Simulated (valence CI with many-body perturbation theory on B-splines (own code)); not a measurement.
**Mt⁴⁴⁺: electric-dipole lines**

Calculated by relativistic CI+MBPT: five valence electrons over a frozen Dirac-Fock core [Kr] 4d10 4f14, a basis of 11 s, 11 p, 10 d, 8 f, 5 g, 2 h functions for each j, with the one-electron correlation potential Σ1 (screened to all orders), the two-electron term Σ2, the three-electron term Σ3, Breit, model QED; selected single and double excitations, second order for the rest, scaled by the run's own slope (own B-spline code, finite nucleus).

No measured spectrum was set against this ion. As an estimate, large intervals hold to a few tenths of a per cent, small ones and those within an open d or f shell to about a per cent. The list stops below the first excitations out of the core. The start configuration was taken from a lighter ion of the sequence.

Lines 1 to 17 of 17 in falling wavelength, among levels below 2784000 cm⁻¹, chosen from the strongest by gf and those to the six lowest levels. Wavelengths and rates use the calculated energies. Electric multipoles are in the length gauge with retardation, E1 and E2 with the static RPA response of the core. Weak lines are less certain than strong ones. Lines between different terms over intervals too small for the method are left out, as are lines whose strength nearly cancels. The highest levels of a list are the least certain.

Levels are named by their leading jj configuration (3d3/2^4 stands for four electrons in 3d with j = 3/2), which in mixed levels can hold well under half, so a name can repeat and another be missing.

| λ vac (Å) | Upper | Lower | A (s⁻¹) | S (a.u.) |
| --- | --- | --- | --- | --- |
| 920.3 | (5s^2 5p1/2 5p3/2^2) J=3/2 | (5s^2 5p1/2^2 5d5/2) J=5/2 | 2.49e+04 | 3.83e-05 |
| 700.7 | (5s^2 5p1/2 5p3/2^2) J=5/2 | (5s^2 5p1/2^2 5d5/2) J=5/2 | 1.30e+05 | 1.33e-04 |
| 216.6 | (5s^2 5p1/2 5p3/2^2) J=3/2 | (5s^2 5p1/2^2 5d3/2) J=3/2 | 3.66e+04 | 7.33e-07 |
| 201.7 | (5s^2 5p1/2 5p3/2^2) J=5/2 | (5s^2 5p1/2^2 5d3/2) J=3/2 | 3.97e+06 | 9.65e-05 |
| 184.2 | (5s^2 5p1/2 5p3/2^2) J=1/2 | (5s^2 5p1/2^2 5d3/2) J=3/2 | 2.05e+06 | 1.26e-05 |
| 122.0 | (5s 5p1/2^2 5p3/2^2) J=5/2 | (5s^2 5p1/2 5p3/2^2) J=5/2 | 1.67e+10 | 9.00e-02 |
| 117.1 | (5s 5p1/2^2 5p3/2^2) J=5/2 | (5s^2 5p1/2 5p3/2^2) J=3/2 | 2.25e+10 | 1.07e-01 |
| 114.4 | (5s 5p1/2^2 5p3/2^2) J=1/2 | (5s^2 5p1/2 5p3/2^2) J=1/2 | 5.09e+10 | 7.53e-02 |
| 113.5 | (5s 5p1/2^2 5p3/2^2) J=3/2 | (5s^2 5p1/2 5p3/2^2) J=1/2 | 5.39e+07 | 1.55e-04 |
| 107.7 | (5s 5p1/2^2 5p3/2^2) J=3/2 | (5s^2 5p1/2 5p3/2^2) J=5/2 | 5.98e+10 | 1.47e-01 |
| 104.7 | (5s 5p1/2^2 5p3/2^2) J=1/2 | (5s^2 5p1/2 5p3/2^2) J=3/2 | 2.58e+08 | 2.91e-04 |
| 103.9 | (5s 5p1/2^2 5p3/2^2) J=3/2 | (5s^2 5p1/2 5p3/2^2) J=3/2 | 1.80e+10 | 3.99e-02 |
| 77.63 | (5s^2 5p1/2^2 5d3/2) J=3/2 | (5s^2 5p1/2^2 5p3/2) J=3/2 | 5.17e+10 | 4.77e-02 |
| 60.93 | (5s^2 5p1/2^2 5d5/2) J=5/2 | (5s^2 5p1/2^2 5p3/2) J=3/2 | 6.98e+11 | 4.68e-01 |
| 38.40 | (5s 5p1/2^2 5p3/2^2) J=5/2 | (5s^2 5p1/2^2 5p3/2) J=3/2 | 6.01e+11 | 1.01e-01 |
| 36.96 | (5s 5p1/2^2 5p3/2^2) J=1/2 | (5s^2 5p1/2^2 5p3/2) J=3/2 | 1.46e+12 | 7.28e-02 |
| 36.87 | (5s 5p1/2^2 5p3/2^2) J=3/2 | (5s^2 5p1/2^2 5p3/2) J=3/2 | 3.01e+12 | 2.97e-01 |

Time and hardware: the run behind this took 80 s of wall time on one thread of Intel Xeon 6975P-C (Granite Rapids). The host was shared, so the time is rough.
